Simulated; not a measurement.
Reactions of CH$_{7}$NOSi (`NC[SiH2]O`).

Calculated with an electronic-structure code (gas phase, PBE0-D4/def2-TZVP geometries, no zero-point term in ΔE). CBS: MP2 limit from def2 TZ/QZ plus the TZ coupled-cluster correction, frozen cores. This one scheme is used for every species. DFT in def2-TZVPP. For Br, Ge, V outer-core shells are correlated without core-valence functions, which leaves a few kJ/mol of doubt a bond. Scalar relativity is left out up to krypton. One conformer a species, not always the lowest. Close contacts that the SMILES don't draw, and that count in the energies: H···B 1.41 Å in `BrC1BB1`; H···B 1.43 Å in `B1BC1`.

| reaction | CCSD(T)/CBS(def2) (kJ/mol) |
| --- | --- |
| `NC[SiH2]O` + `FCS` → `NCSCF` + `O[SiH3]` | ? |
| `NC[SiH2]O` + `[NH2][GeH3]` → `N[CH2][GeH2][NH2]` + `O[SiH3]` | ? |
| `NC[SiH2]O` + `NC(N)(O)O` → `NC[SiH](N)O` + `NC(O)O` | -101 |
| `NC[SiH2]O` + `BrC1BB1` → `NC[SiH](O)Br` + `B1BC1` | -173 |
| `NC[SiH2]O` + `F[SiH2][NH][AlH2]` → `NC[SiH2][NH][AlH2]` + `O[SiH2]F` | 6 |
| `NC[SiH2]O` + `[NH]=[V]([NH2])([OH])[OH]` → `NC[SiH2]N` + `[NH]=[V]([OH])([OH])[OH]` | 19 |
| `NC[SiH2]O` + `Oc1ccccc1` → `O[SiH2]O` + `NCc1ccccc1` | ? |
| `NC[SiH2]O` + H–F → `NC[SiH2]F` + H₂O | -40 |
| `NC[SiH2]O` + `OBF` → `O[SiH2]OBF` + CH₃NH₂ | -111 |

Problem. Fill in the missing values. (An estimate is asked.)

Solution. Computed: `NC[SiH2]O` + `FCS` → `NCSCF` + `O[SiH3]`: +36.6 kJ/mol; `NC[SiH2]O` + `[NH2][GeH3]` → `N[CH2][GeH2][NH2]` + `O[SiH3]`: +15.0 kJ/mol; `NC[SiH2]O` + `Oc1ccccc1` → `O[SiH2]O` + `NCc1ccccc1`: -155.4 kJ/mol.

Largest T1 diagnostic: 0.030, for `[NH]=[V]([NH2])([OH])[OH]`, so its coupled-cluster energy is less sure.

Wall times of runs on species here (2 to 17 atoms): PBE0-D4/def2-TZVPP single point (27 runs), 0.15 to 6.5 s each on 2 to 4 threads, plus one NVIDIA H100 GPU for 2 of the runs; PBE0-D4/def2-TZVP vibrational analysis (19 runs), 0.8 s to 2.7 min each on 2 to 4 threads, plus one NVIDIA H100 GPU for one of the runs. They ran on various AMD EPYC and Arm Neoverse processors (where recorded). Some hosts and some GPUs were shared, and the program was a development build.
